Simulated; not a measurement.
Reactions of ClH2In (`[Cl][InH2]`).

Program: an electronic-structure code. Geometries: PBE0-D4/def2-TZVP. ΔE: electronic, gas phase. CCSD(T)/CBS adds triple-zeta CCSD(T) − MP2 to the extrapolated MP2 energy (def2 sets, frozen cores). This one scheme is used for every species, atoms too. DFT in def2-TZVPP. Open shells (•) are unrestricted, without spin–orbit coupling. Spin–orbit coupling would lower the free atoms: a little for F. Elements past krypton have def2 core potentials. For In outer-core shells are correlated without core-valence functions, so the limit isn't a true one: a few kJ/mol of doubt a bond, and 10 to 20 or more in all where bonds break to atoms. One conformer a species, not always the lowest.

| reaction | CCSD(T)/CBS(def2) (kcal/mol) |
| --- | --- |
| `[Cl][InH2]` + `N=C=O` → `O=C=[N][InH2]` + HCl | 11.4 |
| `[Cl][InH2]` + `O[SiH3]` → `[SiH3][O][InH2]` + HCl | 15.7 |
| `[Cl][InH2]` + `C=N` → `C=[N][InH2]` + HCl | 32.3 |
| `[Cl][InH2]` + `[OH]`• → `[Cl][InH]`• + H₂O | -52.3 |
| `[Cl][InH2]` + `C[S][AlH][OH]` → `C[S][AlH][O][InH2]` + HCl | 17.2 |
| `[Cl][InH2]` + F• → `[Cl][InH]`• + H–F | ? |
| `[Cl][InH2]` + H–F → `[F][InH2]` + HCl | ? |
| `[Cl][InH2]` + `[SiH3]`• → `[Cl][InH]`• + SiH₄ | -23.0 |

Task: Fill in the missing values. (Estimate.)

Result: Computed: `[Cl][InH2]` + F• → `[Cl][InH]`• + H–F: -68.2 kcal/mol; `[Cl][InH2]` + H–F → `[F][InH2]` + HCl: +13.4 kcal/mol.

Largest T1 diagnostic: 0.018, for `[Cl][InH]`•.

Wall times of runs on species here (2 to 11 atoms): PBE0-D4/def2-TZVPP single point (17 runs), 0.15 to 4.7 s each; PBE0-D4/def2-TZVP vibrational analysis (17 runs), 0.8 s to 3 min each. They ran on 2 to 4 threads of various AMD EPYC, Arm Neoverse and Intel Xeon processors (where recorded). Some hosts were shared with other jobs. The program was a development build.
